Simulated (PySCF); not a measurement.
This PySCF input asks for the NMR shieldings of SMILES C(C#[N+][B@@H-](CC=C)N)[SeH], C₅H₁₁BN₂Se; the geometry comes from GFN2-xTB.

```python
import basis_set_exchange as bse
import numpy as np
from pyscf import gto, dft
from pyscf.prop import nmr

atoms = """
C    -1.115257    1.798786   -1.046267
C    -1.538303    0.658678   -0.503423
C    -1.188230   -0.691836   -0.991899
B    -0.566380   -1.736391    0.139756
N     0.393090   -2.672932   -0.468910
N     0.244382   -0.788343    1.080950
C     0.985316    0.035476    1.399723
C     1.860145    1.103503    1.717573
Se    2.155481    2.227056    0.071001
H    -0.563567    1.800911   -1.975899
H    -1.427468    2.762422   -0.673575
H    -2.167625    0.692156    0.378768
H    -2.096685   -1.178503   -1.349430
H    -0.504173   -0.608733   -1.837620
H    -1.370434   -2.256459    0.839076
H     1.150712   -2.291300   -1.012788
H     0.712881   -3.455353    0.077816
H     1.431760    1.746859    2.489146
H     2.845059    0.747345    2.024976
H     0.754148    2.117337   -0.362009
"""
names = dict.fromkeys(["C", "B", "N", "Se", "H"], "pcSseg-1")
basis = {el: gto.basis.parse(bse.get_basis(n, elements=[el], fmt="nwchem")) for el, n in names.items()}
mol = gto.M(atom=atoms, basis=basis, charge=0, verbose=0)
mf = dft.RKS(mol, xc="PBE0")
mf.grids.level = 2
mf.grids.alignment = dft.numint.BLKSIZE   # the property module wants whole blocks of grid points
mf.conv_tol = 1e-9
mf.kernel()

calc = nmr.RKS(mf)   # GIAO
C = mf.mo_coeff
Co = C[:, mf.mo_occ > 0]
resp = mf.gen_response(singlet=True, hermi=2)
def vind(x):   # induced exchange potential for any number of trial vectors
    d = np.einsum("pi,xij,qj->xpq", C, 2 * x.reshape(-1, C.shape[1], Co.shape[1]), Co, optimize=True)
    return np.einsum("xpq,pi,qj->xij", resp(d - d.transpose(0, 2, 1)), C, Co, optimize=True).ravel()
mo1, _ = nmr.rhf.solve_mo1(calc, with_cphf=vind)
sigma = calc.kernel(mo1)
for i, s in enumerate(sigma):   # ppm
    print("%2d %-2s %9.2f" % (i, mol.atom_pure_symbol(i), np.trace(s) / 3))
```

Problem. What are the results?

Solution. 
```
 0 C      72.32
 1 C      19.47
 2 C     143.32
 3 B     116.75
 4 N     231.03
 5 N      11.64
 6 C      57.70
 7 C     180.66
 8 Se   1389.41
 9 H      26.44
10 H      26.55
11 H      24.82
12 H      29.20
13 H      30.16
14 H      29.26
15 H      32.15
16 H      31.22
17 H      28.11
18 H      29.13
19 H      24.46
```

These numbers come from an equivalent density-fitted implementation of the same equations, which agrees with the script to about 0.01 ppm for H and up to a few tenths of a ppm for heavy atoms, so last digits may differ.

Relativistic effects, spin–orbit coupling among them, are left out; they matter for Se and for the light atoms bonded to it.

Size and cost of the density-fitted run: 232 basis functions, 100 s wall time on 1 thread of an Intel Xeon, shared host; peak memory 1.1 GiB.
